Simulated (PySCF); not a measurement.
ClSi, doublet, geometry from GFN2-xTB; DF-MP2/aug-cc-pVDZ (PySCF).

This input is right and runs as meant.

Here is a job for PySCF.
```python
from pyscf import gto, scf, mp

mol = gto.Mole()
mol.atom = '''
    Si   -0.00000000   -0.00000000   -1.16386787
    Cl    0.00000000    0.00000000    0.95847942
'''
mol.basis = 'aug-cc-pvdz'
mol.spin = 1
mol.verbose = 3
mol.build()

mf = scf.UHF(mol)
mf = mf.density_fit(auxbasis='def2-universal-jkfit')
mf.kernel()

pt = mp.MP2(mf, frozen=10)
pt.kernel()
print('E(MP2) = %.10f' % pt.e_tot)
```

It converges to -748.63748 Eh.

Edit:
```diff
 pt.kernel()
-print('E(MP2) = %.10f' % pt.e_tot)
+print('E(MP2) = %.10f' % pt.e_corr)
```

**Question.** What does the program do after this edit?

**Answer.** pt.e_corr was printed as the total energy. The run ends without an error and prints the correlation energy, -0.20714 Eh, under the name of the total, which is -748.63748 Eh.

Edit:
```diff
-pt = mp.MP2(mf, frozen=10)
+pt = mf.MP2(frozen=10)
 pt.kernel()
```

**Question.** Predict the outcome of the edited job.

**Answer.** frozen was passed through mf.MP2(...) on a density-fitted mean field. The run ends without an error, but with the wrong result: -748.65134 Eh against -748.63748 Eh for the correct input (-8.69 kcal/mol). Signs: MP2 correlation energy -0.2210 Eh in place of -0.2071 Eh.

Edit:
```diff
-pt = mp.MP2(mf, frozen=10)
+pt = mp.MP2(mf)
 pt.kernel()
```

**Question.** What does the program do after this edit?

**Answer.** frozen was left out, so core electrons are correlated in a valence basis. The run ends without an error, but with the wrong result: -748.65134 Eh against -748.63748 Eh for the correct input (-8.69 kcal/mol). Signs: MP2 correlation energy -0.2210 Eh in place of -0.2071 Eh.
